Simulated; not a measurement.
Reactions of `N[SiH](Cl)BO`.

Isolated molecules relaxed with PBE0-D4/def2-TZVP; ΔE leaves out vibrations. CCSD(T)/CBS adds triple-zeta CCSD(T) − MP2 to the extrapolated MP2 energy (def2 sets, frozen cores). This one scheme is used for every species. DFT in def2-TZVPP. For Br, Ga, Ge outer-core shells are correlated without core-valence functions, which leaves a few kJ/mol of doubt a bond. Scalar relativity is left out up to krypton. Each species was taken in one conformer, which may not be the lowest.

| reaction | ωB97M-V (kcal/mol) | CCSD(T)/CBS(def2) (kcal/mol) |
| --- | --- | --- |
| `N[SiH](Cl)BO` + CH₃SH → `CS[SiH](N)Cl` + `BO` | -21.5 | -21.2 |
| `N[SiH](Cl)BO` + `O[SiH3]` → `N[SiH](Cl)O[SiH3]` + `BO` | -36.8 | -36.6 |
| `N[SiH](Cl)BO` + H₂S → `N[SiH](S)Cl` + `BO` | -21.4 | -21.0 |
| `N[SiH](Cl)BO` + `C[SiH]1SS1` → `OB[SiH]1SS1` + `C[SiH](N)Cl` | -3.0 | -3.2 |
| `N[SiH](Cl)BO` + `N[SiH](F)S` → `N[Si@H](F)S[Si@@H](N)Cl` + `BO` | -22.0 | -21.4 |
| `N[SiH](Cl)BO` + `C=[CH][GaH][GeH3]` → `O[BH][GaH][GeH3]` + `C=C[SiH](N)Cl` | -3.6 | -2.5 |
| `N[SiH](Cl)BO` + `N[SiH](O)CBr` → `OBCBr` + `N[Si@H](Cl)[Si@@H](N)O` | -6.1 | -6.0 |
| `N[SiH](Cl)BO` + `BN` → `N[SiH](N)Cl` + `BBO` | 18.8 | 18.4 |
| `N[SiH](Cl)BO` + `CC(C)S` → `CC(C)BO` + `N[SiH](S)Cl` | -30.9 | -29.9 |

Largest T1 diagnostic: 0.015, for `OB[SiH]1SS1`.

Wall times of runs on species here: PBE0-D4/def2-TZVP vibrational analysis (20 runs), 2.9 s to 3.2 min each. They ran on 2 to 4 threads of various AMD EPYC, Arm Neoverse and Intel Xeon processors (where recorded), plus one NVIDIA H100 GPU for 2 of the runs. Some shared hosts and GPUs; development build.
